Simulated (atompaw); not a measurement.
P: PAW (atompaw) pseudisation with PBEsol, scalar-relativistic reference atom.

The input file (atompaw 4.2.0.5):

```
P 15
GGA-PBESOL scalarrelativistic loggrid 1500 logderivrange -3 5 201
3 3 0 0 0 0
3 1 3
0 0 0
c
c
v
c
v
1
1.55 1.30 1.10 1.40
y
1.25
n
y
-0.05
n
custom polynom vanderbiltortho sinc
2 -0.5 vpsmatchnc
1.55
1.55
1.55
1.55
PWSCFOUT
UPFDX 0.0125d0 UPFXMIN -7.d0 UPFZMESH 15.d0
END
```

Command:

```bash
atompaw < P.input > P.log
```

Output (summary file):

```
Completed calculations for P (AE)

 Exchange-correlation type: GGA, Perdew-Burke-Ernzerhof modified (PBEsol)

 Radial integration grid is logarithmic
 r0 =   5.3031253E-04 h =   7.9546880E-03   n =      1500 rmax =   8.0000000E+01

 Scalar relativistic calculation

 AEatom converged in  31 iterations
   nz     =  15.00
   delta  =       4.962958729206E-17

 All Electron Orbital energies:
  n  l      occupancy      energy
  1  0      2.0000000E+00 -1.5289727E+02
  2  0      2.0000000E+00 -1.2757081E+01
  3  0      2.0000000E+00 -1.0228961E+00
  2  1      6.0000000E+00 -9.1381529E+00
  3  1      3.0000000E+00 -4.0275382E-01

 Total energy
   Total                    :     -682.62685302615523

 ---
 Completed calculations for P (SC)

 Exchange-correlation type: GGA, Perdew-Burke-Ernzerhof modified (PBEsol)

 Radial integration grid is logarithmic
 r0 =   5.3031253E-04 h =   7.9546880E-03   n =      1500 rmax =   8.0000000E+01

 Scalar relativistic calculation

 SCatom converged in   4 iterations
   nz     =  15.00
   delta  =       2.335559639022E-17

 Valence Electron Orbital energies:
  n  l      occupancy      energy
   3  0      2.0000000E+00 -1.0228961E+00
   3  1      3.0000000E+00 -4.0275382E-01

 Total energy
   Total                    :     -682.62685302636180
   Valence                  :      -53.92592553542737

 PAW parameters:
       lmax =            1
         rc =    1.5591216668406103
        irc =         1005
   rc_shape =    1.3087263858286604
    rc_vloc =    1.1073085230106281
    rc_core =    1.4058957262889691
   Vloc: VPS match (norm-conservation) with l= 2;e=  -5.0000E-01
   Projector type: polynomial pseudization + Vanderbilt ortho.
   Sinc^2 compensation charge shape zeroed at   1.3087E+00

 Number of basis functions     4
 No.   n  nodes  l      Energy         Cp coeff         Occ
  1    3    2    0   -0.1022896E+01  0.7679033E+02  0.2000000E+01
  2  999    3    0    0.1250000E+01  0.1060913E+02  0.0000000E+00
  3    3    1    1   -0.4027538E+00  0.9047811E+04  0.3000000E+01
  4  999    2    1   -0.5000000E-01  0.3291823E+04  0.0000000E+00

 Eigenvalues of overlap operator (in the basis of projectors):
    1        2.59450126E-01
    2        2.56476883E+00
    3        1.71534130E+03
    4        4.23268041E+05

 Orbital leakage outside PAW augmentation regions
   orb  is_core?  %out_of_sphere
   1 0    T           0.00
   2 0    T           0.10
   3 0    F          64.59
   2 1    T           0.18
   3 1    F          78.47

 Summary of PAW energies
   Total valence energy     :    -53.92593320852089
   Smooth energy            :     19.06289081666209
   One center               :    -72.98882402518298
   Smooth kinetic           :      4.50237562377767
   Vloc energy              :     -0.54764681072768
   Smooth exch-corr         :     -3.46171709245191
   One-center xc            :    -41.30645330754756
```

Note: ghost states, extra bound levels that the all-electron valence spectrum of the same l lacks: s at -428.0 eV, p at -71.1 eV. A true bound ghost makes a file unfit for plane-wave use.

The run took about 1.9 s on one core of a shared server CPU.
